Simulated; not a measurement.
Nudged elastic band run: C₂H₆BS, charge +1

The input (input.yaml):

```yaml
crystal:
  periodic: [false, false, false]
  atoms:
    - { symbol: B, position_ang: [-0.080917, 1.143626, -1.401993] }
    - { symbol: S, position_ang: [-1.097949, 0.500718, 0.026956] }
    - { symbol: C, position_ang: [0.30124, -0.072079, 1.198345] }
    - { symbol: C, position_ang: [-0.218487, -1.170743, 0.331524] }
    - { symbol: H, position_ang: [-0.616698, 1.92662, -2.09296] }
    - { symbol: H, position_ang: [1.010977, 0.731674, -1.526776] }
    - { symbol: H, position_ang: [-0.038141, -0.019996, 2.247095] }
    - { symbol: H, position_ang: [1.282704, 0.378319, 0.975688] }
    - { symbol: H, position_ang: [-0.926904, -1.897417, 0.765033] }
    - { symbol: H, position_ang: [0.384174, -1.520733, -0.522903] }
total_charge: 1
basis:
  gaussian: { orbitals: STO-3G }
hamiltonian:
  xc: r2scan
  dispersion: d4
neb:
  order_check: false
  images: 9
  f_tol: 0.05
  max_iterations: 60
  initial_path: idpp
  final_atoms:
    - { symbol: B, position_ang: [-0.08142333, 1.14278109, -1.40289057] }
    - { symbol: S, position_ang: [-1.09843248, 0.49982637, 0.02639221] }
    - { symbol: C, position_ang: [0.30095012, -0.07192873, 1.19831811] }
    - { symbol: C, position_ang: [-0.21824742, -1.17063139, 0.33140561] }
    - { symbol: H, position_ang: [-0.61615877, 1.92926966, -2.09085873] }
    - { symbol: H, position_ang: [1.01009855, 0.73016971, -1.52823798] }
    - { symbol: H, position_ang: [-0.03849541, -0.01880052, 2.24712166] }
    - { symbol: H, position_ang: [1.2826815, 0.37779807, 0.97590088] }
    - { symbol: H, position_ang: [0.38408594, -1.5204351, -0.52313503] }
    - { symbol: H, position_ang: [-0.92505969, -1.89806016, 0.76599284] }
```

Launched with:

```bash
$ dft run input.yaml --threads 1 --pin off --max-ram 2048MiB --backend cpu --events-out ev --progress --plain --runs-dir out
```

Output, in part (warnings, iteration lines, the closing report on the highest movable image, with atoms numbered from 0):

```
NEB end point (image 0): max|allowed force component| = 1.443e-2 eV/Å (the criterion of neb.relax_end_points is 1.000e-2)
NEB end point (image 10): max|allowed force component| = 8.950e-3 eV/Å (the criterion of neb.relax_end_points is 1.000e-2)
NEB iter   1: max|band force component| = 6.242e0 eV/Å  barrier→ = 6.3264 eV  barrier← = 6.3264 eV  Δτ_max = 0.2000 Å  (318 SCF iters)
NEB iter   2: max|band force component| = 3.684e0 eV/Å  barrier→ = 3.9941 eV  barrier← = 3.9941 eV  Δτ_max = 0.2000 Å  (280 SCF iters)
NEB iter   3: max|band force component| = 2.403e0 eV/Å  barrier→ = 2.8965 eV  barrier← = 2.8965 eV  Δτ_max = 0.2000 Å  (258 SCF iters)
NEB iter   4: max|band force component| = 1.934e0 eV/Å  barrier→ = 2.4978 eV  barrier← = 2.4978 eV  Δτ_max = 0.1465 Å  (262 SCF iters)
NEB iter   5: max|band force component| = 1.250e0 eV/Å  barrier→ = 2.2871 eV  barrier← = 2.2871 eV  Δτ_max = 0.1989 Å  (246 SCF iters)
NEB iter   6: max|band force component| = 6.544e-1 eV/Å  barrier→ = 2.2184 eV  barrier← = 2.2184 eV  Δτ_max = 0.1997 Å  (255 SCF iters)
NEB iter   7: max|band force component| = 6.441e-1 eV/Å  barrier→ = 2.1909 eV  barrier← = 2.1909 eV  Δτ_max = 0.1997 Å  (252 SCF iters)
NEB iter   8: max|band force component| = 8.525e-1 eV/Å  barrier→ = 2.1688 eV  barrier← = 2.1688 eV  Δτ_max = 0.1003 Å  (274 SCF iters)
NEB iter   9: max|band force component| = 8.552e-1 eV/Å  barrier→ = 2.0985 eV  barrier← = 2.0985 eV  Δτ_max = 0.1008 Å  (252 SCF iters)
NEB iter  10: max|band force component| = 1.048e0 eV/Å  barrier→ = 2.0546 eV  barrier← = 2.0546 eV  Δτ_max = 0.0508 Å  (249 SCF iters)
NEB iter  11: max|band force component| = 6.366e-1 eV/Å  barrier→ = 1.9986 eV  barrier← = 1.9987 eV  Δτ_max = 0.1003 Å  (246 SCF iters)
NEB iter  12: max|band force component| = 3.345e-1 eV/Å  barrier→ = 1.9704 eV  barrier← = 1.9704 eV  CI = image 6  Δτ_max = 0.1001 Å  (252 SCF iters)
NEB iter  13: max|band force component| = 3.306e-1 eV/Å  barrier→ = 1.9655 eV  barrier← = 1.9655 eV  CI = image 5  Δτ_max = 0.1000 Å  (248 SCF iters)
NEB iter  14: max|band force component| = 3.708e-1 eV/Å  barrier→ = 1.9656 eV  barrier← = 1.9656 eV  CI = image 5  Δτ_max = 0.0500 Å  (253 SCF iters)
NEB iter  15: max|band force component| = 3.949e-1 eV/Å  barrier→ = 1.9654 eV  barrier← = 1.9655 eV  CI = image 5  Δτ_max = 0.0251 Å  (242 SCF iters)
NEB iter  16: max|band force component| = 2.099e-1 eV/Å  barrier→ = 1.9653 eV  barrier← = 1.9653 eV  CI = image 5  Δτ_max = 0.0251 Å  (239 SCF iters)
NEB iter  17: max|band force component| = 1.854e-1 eV/Å  barrier→ = 1.9653 eV  barrier← = 1.9653 eV  CI = image 5  Δτ_max = 0.0250 Å  (238 SCF iters)
NEB iter  18: max|band force component| = 1.935e-1 eV/Å  barrier→ = 1.9653 eV  barrier← = 1.9653 eV  CI = image 5  Δτ_max = 0.0125 Å  (230 SCF iters)
NEB iter  19: max|band force component| = 1.344e-1 eV/Å  barrier→ = 1.9653 eV  barrier← = 1.9653 eV  CI = image 5  Δτ_max = 0.0125 Å  (224 SCF iters)
NEB iter  20: max|band force component| = 1.310e-1 eV/Å  barrier→ = 1.9653 eV  barrier← = 1.9653 eV  CI = image 5  Δτ_max = 0.0251 Å  (213 SCF iters)
NEB iter  21: max|band force component| = 1.554e-1 eV/Å  barrier→ = 1.9653 eV  barrier← = 1.9653 eV  CI = image 5  Δτ_max = 0.0503 Å  (216 SCF iters)
NEB iter  22: max|band force component| = 1.827e-1 eV/Å  barrier→ = 1.9653 eV  barrier← = 1.9653 eV  CI = image 5  Δτ_max = 0.0502 Å  (208 SCF iters)
NEB iter  23: max|band force component| = 3.416e-1 eV/Å  barrier→ = 1.9653 eV  barrier← = 1.9653 eV  CI = image 5  Δτ_max = 0.0498 Å  (197 SCF iters)
NEB iter  24: max|band force component| = 3.599e-1 eV/Å  barrier→ = 1.9653 eV  barrier← = 1.9653 eV  CI = image 5  Δτ_max = 0.0502 Å  (203 SCF iters)
NEB iter  25: max|band force component| = 5.647e-1 eV/Å  barrier→ = 1.9653 eV  barrier← = 1.9653 eV  CI = image 5  Δτ_max = 0.0952 Å  (193 SCF iters)
NEB iter  26: max|band force component| = 7.497e-1 eV/Å  barrier→ = 1.9653 eV  barrier← = 1.9653 eV  CI = image 5  Δτ_max = 0.2000 Å  (192 SCF iters)
NEB iter  27: max|band force component| = 1.404e0 eV/Å  barrier→ = 1.9653 eV  barrier← = 1.9653 eV  CI = image 5  Δτ_max = 0.0992 Å  (200 SCF iters)
NEB iter  28: max|band force component| = 1.026e0 eV/Å  barrier→ = 1.9653 eV  barrier← = 1.9653 eV  CI = image 5  Δτ_max = 0.1003 Å  (190 SCF iters)
NEB iter  29: max|band force component| = 7.957e-1 eV/Å  barrier→ = 1.9653 eV  barrier← = 1.9653 eV  CI = image 5  Δτ_max = 0.1007 Å  (191 SCF iters)
NEB iter  30: max|band force component| = 6.592e-1 eV/Å  barrier→ = 1.9653 eV  barrier← = 1.9653 eV  CI = image 5  Δτ_max = 0.1003 Å  (189 SCF iters)
NEB iter  31: max|band force component| = 9.570e-1 eV/Å  barrier→ = 1.9653 eV  barrier← = 1.9653 eV  CI = image 5  Δτ_max = 0.0500 Å  (189 SCF iters)
NEB iter  32: max|band force component| = 6.001e-1 eV/Å  barrier→ = 1.9653 eV  barrier← = 1.9653 eV  CI = image 5  Δτ_max = 0.0502 Å  (189 SCF iters)
NEB iter  33: max|band force component| = 3.133e-1 eV/Å  barrier→ = 1.9653 eV  barrier← = 1.9653 eV  CI = image 5  Δτ_max = 0.0502 Å  (193 SCF iters)
NEB iter  34: max|band force component| = 2.611e-1 eV/Å  barrier→ = 1.9653 eV  barrier← = 1.9653 eV  CI = image 5  Δτ_max = 0.0500 Å  (193 SCF iters)
NEB iter  35: max|band force component| = 3.382e-1 eV/Å  barrier→ = 1.9653 eV  barrier← = 1.9653 eV  CI = image 5  Δτ_max = 0.0250 Å  (196 SCF iters)
NEB iter  36: max|band force component| = 1.611e-1 eV/Å  barrier→ = 1.9653 eV  barrier← = 1.9653 eV  CI = image 5  Δτ_max = 0.0495 Å  (185 SCF iters)
NEB iter  37: max|band force component| = 8.009e-2 eV/Å  barrier→ = 1.9653 eV  barrier← = 1.9653 eV  CI = image 5  Δτ_max = 0.0502 Å  (187 SCF iters)
NEB iter  38: max|band force component| = 9.633e-2 eV/Å  barrier→ = 1.9653 eV  barrier← = 1.9653 eV  CI = image 5  Δτ_max = 0.0249 Å  (190 SCF iters)
NEB iter  39: max|band force component| = 4.602e-2 eV/Å  barrier→ = 1.9653 eV  barrier← = 1.9653 eV  CI = image 5  Δτ_max = 0.0000 Å  (443 SCF iters)
Total energy: -13519.04701472 eV, -496.8158142518 hartree
Atom 0 at    -0.651414     1.206746    -1.225849 Å, force    -0.000002    -0.000113    -0.000005 eV/Å
Atom 1 at    -0.700062     1.406330     0.542961 Å, force     0.000018     0.000034    -0.000032 eV/Å
Atom 2 at     0.323530    -0.026045     1.002698 Å, force     0.000030    -0.000006    -0.000038 eV/Å
Atom 3 at     0.215706    -1.292221     0.259729 Å, force    -0.000107    -0.000039     0.000116 eV/Å
Atom 4 at    -1.325039     1.889708    -1.893844 Å, force     0.000017     0.000014    -0.000002 eV/Å
Atom 5 at     0.096677     0.407610    -1.661347 Å, force    -0.000030     0.000082     0.000030 eV/Å
Atom 6 at     0.239127    -0.289688     2.094875 Å, force     0.000006    -0.000027    -0.000006 eV/Å
Atom 7 at     1.403713     0.285505     0.946911 Å, force     0.000000     0.000020     0.000007 eV/Å
Atom 8 at    -0.576222    -1.493937    -0.499350 Å, force     0.000035     0.000021    -0.000035 eV/Å
Atom 9 at     0.973982    -2.094018     0.433224 Å, force     0.000032     0.000015    -0.000035 eV/Å
Dipole moment:     0.424618    -0.854896     0.242718 e Å
```

The forces met the threshold. The profile has 2 maxima (images 2, 5) with wells between them (image 3): this band takes more than one step, which may be the mechanism or a detour left from its start path. Neighbouring images differ by up to 1.2 eV, so the band resolves the path poorly. A vibrational analysis at the climbing image gives one clearly imaginary mode, 234i cm⁻¹: a first-order saddle point. Limits of this set-up: minimal basis, the dipole of an ion depends on the origin.

Final band (atoms are numbered from 1 in the order of the input):

```json
{"image": "0", "path coordinate (Å)": "0.00", "energy (eV)": "0.00", "dihedral S2–C3–C4–H9 (°)": "-101"}
{"image": "1", "path coordinate (Å)": "1.09", "energy (eV)": "0.32", "dihedral S2–C3–C4–H9 (°)": "-96"}
{"image": "2", "path coordinate (Å)": "2.19", "energy (eV)": "1.49", "dihedral S2–C3–C4–H9 (°)": "-75"}
{"image": "3", "path coordinate (Å)": "3.28", "energy (eV)": "0.27", "dihedral S2–C3–C4–H9 (°)": "-78"}
{"image": "4", "path coordinate (Å)": "4.38", "energy (eV)": "1.21", "dihedral S2–C3–C4–H9 (°)": "-63"}
{"image": "5", "path coordinate (Å)": "5.47", "energy (eV)": "1.97", "dihedral S2–C3–C4–H9 (°)": "-9"}
{"image": "6", "path coordinate (Å)": "6.07", "energy (eV)": "1.92", "dihedral S2–C3–C4–H9 (°)": "12"}
{"image": "7", "path coordinate (Å)": "6.67", "energy (eV)": "1.88", "dihedral S2–C3–C4–H9 (°)": "36"}
{"image": "8", "path coordinate (Å)": "7.27", "energy (eV)": "1.55", "dihedral S2–C3–C4–H9 (°)": "60"}
{"image": "9", "path coordinate (Å)": "7.87", "energy (eV)": "0.54", "dihedral S2–C3–C4–H9 (°)": "89"}
{"image": "10", "path coordinate (Å)": "8.47", "energy (eV)": "0.00", "dihedral S2–C3–C4–H9 (°)": "105"}
```

Run time: 16 min on 1 thread of Intel(R) Xeon(R) Platinum 8259CL CPU @ 2.50GHz (Skylake/Cascade Lake), with other jobs on the host, peak memory 0.12 GiB.
